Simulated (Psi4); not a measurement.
Someone meant to run Psi4 1.11 with PBE0/def2-SVP on Ti (SMILES [Ti+]), charge +1, quartet.

Input for Psi4:
```
memory 2 GB

molecule mol {
1 4
Ti    0.000000    0.000000    0.000000
}

set {
  basis def2-svp
  reference uks
  docc [11, 1]
}

energy('pbe0')
print_variables()
```

What the program printed (banner, timings and long lists left out):

```
   => Loading Basis Set <=

    Name: DEF2-SVP
    Role: ORBITAL
    Keyword: BASIS

Traceback (most recent call last):
  File "psi4", line 375, in <module>
  File "<string>", line 23, in <module>
  File "site-packages/psi4/driver/driver.py", line 533, in energy
  File "site-packages/psi4/driver/procrouting/proc.py", line 2760, in run_scf
  File "site-packages/psi4/driver/procrouting/proc.py", line 1939, in scf_helper
  File "site-packages/psi4/driver/procrouting/proc.py", line 1442, in scf_wavefunction_factory

RuntimeError:
Fatal Error: Input DOCC array has the wrong dimensions
The most recent 5 function calls were:

psi::PsiException::PsiException(std::__cxx11::basic_string<char, std::char_traits<char>, std::allocator<char> >, char const*, int)

Printing out the relevant lines from the Psithon --> Python processed input file:
    ""","mol")
    core.IO.set_default_namespace("mol")
    core.set_global_option("BASIS", "def2-svp")
    core.set_global_option("REFERENCE", "uks")
    core.set_global_option("DOCC", [11, 1])
--> energy('pbe0')
    print_variables()

!----------------------------------------------------------------------------------!
!                                                                                  !
! Fatal Error: Input DOCC array has the wrong dimensions                           !
! The most recent 5 function calls were:                                           !
! psi::PsiException::PsiException(std::__cxx11::basic_string<char,                 !
!     std::char_traits<char>, std::allocator<char> >, char const*, int)            !
!                                                                                  !
!----------------------------------------------------------------------------------!
```

Diagnose this run.

docc doesn't fit the electrons and irreps. The program stops before any SCF cycle: `Fatal Error: Input DOCC array has the wrong dimensions`. Mend: drop docc.
```diff
   reference uks
-  docc [11, 1]
 }
```
The mended run converges to -848.79128 Eh.
